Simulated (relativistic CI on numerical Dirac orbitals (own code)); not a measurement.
## Energy levels of Po

Computed by Dirac-Coulomb-Breit CI, orbitals from a KLI potential per configuration, a model potential for QED, valence Slater integrals scaled by 0.85, P86 correlation energy added to each configuration (own radial code, finite nucleus).

Configuration list (outside the closed core [Xe] 4f14 5d10): 6s2.6p4, 6s2.6p3.7s, 6s2.6p3.6d, 6s2.6p3.8s, 6s.6p5, 6s2.6p3.7p, 6s2.6p3.8p, 6s2.6p3.7d, 6s2.6p2.6d2, 6s2.6p3.5f, 6s2.6p3.9s, 6s2.6p3.9p, 6s2.6p3.8d, 6s2.6p3.6f, 6s2.6p3.5g, 6s2.6p3.9d. Levels of other configurations are missing.

The lowest level is 6s2.6p4 3P_2, with 80 % of that term; Hund's rules for 6s2.6p4 give 3P with J = 2, in agreement.

| No. | Configuration | Term | J | E (cm⁻¹) | % | Next component (%) | Landé g |
| --- | --- | --- | --- | --- | --- | --- | --- |
| 1 | 6s2.6p4 | 3P | 2 | 0.0 | 80 | 20 1D | 1.401 |
| 2 | 6s2.6p4 | 3P | 0 | 7602.0 | 56 | 43 1S |  |
| 3 | 6s2.6p4 | 3P | 1 | 17163.2 | 99 | 1 6s2.6p2.6d2 3P | 1.502 |
| 4 | 6s2.6p4 | 1D | 2 | 22778.3 | 80 | 20 3P | 1.100 |
| 5 | 6s2.6p3.7s | 5S° | 2 | 39641.4 | 56 | 30 3P° | 1.721 |
| 6 | 6s2.6p3.7s | 3S° | 1 | 41754.3 | 46 | 21 1P° | 1.420 |
| 7 | 6s2.6p4 | 1S | 0 | 45907.3 | 55 | 43 3P |  |
| 8 | 6s2.6p3.7p | 5P | 1 | 49287.0 | 37 | 30 3P | 1.689 |
| 9 | 6s2.6p3.7p | 5P | 2 | 49397.2 | 40 | 26 3P | 1.465 |
| 10 | 6s2.6p3.7p | 5P | 3 | 50457.9 | 54 | 31 3D | 1.472 |
| 11 | 6s2.6p3.7p | 3P | 1 | 50743.3 | 45 | 18 5P | 1.617 |
| 12 | 6s2.6p3.7p | 3P | 2 | 51319.3 | 53 | 17 1D | 1.366 |
| 13 | 6s2.6p3.7p | 3P | 0 | 52198.8 | 79 | 19 1S |  |
| 14 | 6s2.6p3.6d | 3D° | 2 | 52559.6 | 35 | 29 5D° | 1.144 |
| 15 | 6s2.6p3.6d | 5D° | 3 | 52721.0 | 51 | 21 3D° | 1.331 |
| 16 | 6s2.6p3.6d | 5D° | 4 | 52791.0 | 55 | 31 3F° | 1.357 |
| 17 | 6s2.6p3.6d | 5D° | 1 | 53096.5 | 52 | 19 3P° | 1.294 |
| 18 | 6s2.6p3.6d | 5D° | 0 | 53336.2 | 57 | 37 3P° |  |
| 19 | 6s2.6p3.6d | 3D° | 2 | 53481.8 | 38 | 25 5D° | 1.290 |
| 20 | 6s2.6p3.6d | 3D° | 1 | 54622.6 | 46 | 14 1P° | 0.966 |
| 21 | 6s2.6p3.6d | 3D° | 3 | 54982.1 | 52 | 19 1F° | 1.183 |
| 22 | 6s2.6p3.8s | 5S° | 2 | 55899.6 | 49 | 27 3P° | 1.682 |
| 23 | 6s2.6p3.8s | 3S° | 1 | 56780.4 | 40 | 16 1P° | 1.318 |
| 24 | 6s2.6p3.7s | 3D° | 2 | 57167.7 | 37 | 31 5S° | 1.475 |
| 25 | 6s2.6p3.7s | 3D° | 1 | 58496.5 | 43 | 33 3S° | 1.154 |
| 26 | 6s2.6p3.8p | 5P | 1 | 59265.0 | 37 | 32 3P | 1.693 |
| 27 | 6s2.6p3.8p | 5P | 2 | 59311.6 | 42 | 25 3P | 1.473 |
| 28 | 6s2.6p3.8p | 5P | 3 | 59656.8 | 54 | 32 3D | 1.470 |
| 29 | 6s2.6p3.8p | 3P | 1 | 59738.1 | 46 | 17 5P | 1.614 |
| 30 | 6s2.6p3.8p | 3P | 2 | 60003.8 | 54 | 17 1D | 1.360 |
| 31 | 6s2.6p3.7d | 3D° | 2 | 60005.4 | 37 | 24 5D° | 1.126 |
| 32 | 6s2.6p3.7d | 5D° | 3 | 60079.4 | 49 | 20 3D° | 1.325 |
| 33 | 6s2.6p3.7d | 5D° | 4 | 60119.3 | 53 | 31 3F° | 1.353 |
| 34 | 6s2.6p3.7d | 5D° | 0 | 60345.3 | 55 | 38 3P° |  |
| 35 | 6s2.6p3.7d | 5D° | 1 | 60349.1 | 53 | 23 3P° | 1.358 |
| 36 | 6s2.6p3.8p | 3P | 0 | 60380.4 | 77 | 19 1S |  |
| 37 | 6s2.6p3.7d | 3D° | 2 | 60413.5 | 36 | 29 5D° | 1.309 |
| 38 | 6s2.6p3.5f | 5F | 4 | 60773.6 | 45 | 35 3F | 1.252 |
| 39 | 6s2.6p3.5f | 3F | 3 | 60775.1 | 44 | 21 5F | 1.040 |
| 40 | 6s2.6p3.5f | 3F | 3 | 60811.3 | 36 | 32 5F | 1.178 |
| 41 | 6s2.6p3.5f | 3F | 2 | 60815.9 | 44 | 36 5F | 0.869 |
| 42 | 6s2.6p3.5f | 5F | 5 | 60846.9 | 54 | 33 3G | 1.282 |
| 43 | 6s2.6p3.5f | 3F | 4 | 60852.4 | 46 | 18 1G | 1.120 |
| 44 | 6s2.6p3.5f | 5F | 1 | 60886.9 | 54 | 37 3D | 0.295 |
| 45 | 6s2.6p3.5f | 3F | 2 | 60891.9 | 36 | 21 3D | 0.964 |

Energies count from the lowest computed level; ° marks odd parity.

The mean weight of the leading LS term, summed over parents, in these 45 levels is 51 %, and that of the leading jj configuration (from the same eigenvectors) 83 %, so jj coupling describes them better and the LS labels are nominal.

For a near-neutral ion this model can misplace configurations by up to about 10,000 cm⁻¹ (more where the count of f electrons changes) and terms by 10 to 25 % of their spread. Rates follow the energies as ν³ (E1, M1) or ν⁵ (E2), so they and the lifetimes can be off by large factors. The fine structure of a lone outer electron comes out too small, for d and f at times inverted, and misplaced configurations move strength between like terms. 4 of the 5 excited levels that our extract of the measured tables holds in this range could be paired (the sources list more); they are missed by 520 cm⁻¹ on average and 1099 at most, and levels without a partner can miss by more. Some levels of the ground configuration have no partner and can miss by 10 % or more.

LS names give the leading component of a level, which can be under half, so a name can repeat, a term be missing and a line seem to break the LS rules.

A run of the calculation behind this needed 2.7 s of wall time on one thread of Arm Neoverse V2. The host was shared, so the time is rough.
